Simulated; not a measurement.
Question: Spin polarisation of the 4d8 shell in the silver ion Ag3+. Start: [Kr] 4d(up 4, down 4); electrons of 4d are moved from spin down to spin up, other shells keep equal spins. All-electron calculation, scalar-relativistic Kohn-Sham, PBE, spin-polarised, spherical densities, point nucleus. Program: a radial shooting solver on a logarithmic mesh with Libxc functionals. Estimate the energy gained and the exchange splitting at a moment of 2 Bohr magnetons.

Answer: At moment 2 the spin-polarisation energy is -0.800 eV and the 4d exchange splitting 1.603 eV, that is 0.801 eV per Bohr magneton; E = -I m^2/4 would give I = 0.800 eV.

Cost: of two timed runs behind this, the shorter took 0.21 s of wall time and the longer 0.22 s, on one thread (processor not recorded).
